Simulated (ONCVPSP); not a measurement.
silicon: ONCV pseudisation with PBE, scalar-relativistic reference atom.

```json
{"Element": "Si (Z = 14)", "Generator": "ONCVPSP 4.0.1", "Type": "optimised norm-conserving Vanderbilt (ONCV)", "Functional": "PBE", "Relativity": "scalar-relativistic", "Frozen core": "[Ne]", "Valence charge": "4", "Reference configuration": "3s2 3p2", "Partial waves": "3s: rc 1.30 bohr, ncon 4, nbas 8, qcut 4 1/bohr, 2 projectors, debl 1.4 Ha; 3p: rc 1.75 bohr, ncon 4, nbas 8, qcut 5.5 1/bohr, 2 projectors, debl 1.5 Ha; d scattering state at 0.03 Ha: rc 1.90 bohr, ncon 4, nbas 7, qcut 5.3 1/bohr, 2 projectors, debl 1.1 Ha", "Local potential": "polynomial inside 1.25 bohr (lpopt 5, dvloc0 0 Ha)", "Core correction": "Teter function, fcfact 1.75, rcfact 1.5"}
```

All-electron outer shells of the reference configuration (PBE, scalar-relativistic, ld1.x):

| shell | level (eV) | outermost node (bohr) | outermost maximum (bohr) |
| --- | --- | --- | --- |
| 2s | -139.50 | 0.15 | 0.45 |
| 2p | -95.56 | – | 0.39 |
| 3s | -10.81 | 0.72 | 1.80 |
| 3p | -4.08 | 0.72 | 2.17 |

Does this generation succeed?

No. ONCVPSP 4.0.1 stopped with "optimize: ERROR ps0norm > uunorm, code will stop": the continuity conditions at rc already need more norm inside rc than the all-electron wave has, so norm conservation cannot be met. It happened in the s channel.

The ONCVPSP run behind this lasted 0.39 s of wall time on one thread (processor not recorded). The command was `oncvpsp.x < Si.dat > Si.out`.
